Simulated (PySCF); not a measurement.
**Working with the constants of GeAt⁺**

RHF-CCSD(T) constants of GeAt⁺, ¹Σ⁺ (singlet), closed shell (Ge def2-SVP, At def2-SVP with ECP60; scalar-relativistic core potentials (PySCF 2.14); masses 73.9212 and 209.9871 u):

| Quantity | Value |
| --- | --- |
| ωe | 262.5 cm⁻¹ |
| ωexe | 0.478 cm⁻¹ |
| Be | 0.04862 cm⁻¹ |
| αe | 0.000120 cm⁻¹ |

(1) What force constant and bond length do these constants imply?

(2) Estimate the centrifugal constant D from the Kratzer relation and find the Dunham coefficient a1.

Correlated steps freeze 13 core orbitals. Spin–orbit coupling is left out, which matters for elements this heavy, above all for dissociation energies. The CCSD T1 diagnostic is raised, a sign that a single reference may not be enough here.

Answers

(1) Reduced mass μred = 54.674 u; k = 5.8918×10⁻⁷·μred·ωe² (u, cm⁻¹, mdyn/Å) = 2.22 mdyn/Å; Re = √(16.8576/(μred·Be)) (u, cm⁻¹, Å) = 2.518 Å.

(2) D = 4Be³/ωe² = 6.67e-09 cm⁻¹; a1 = −1 − αeωe/(6Be²) = -3.22.
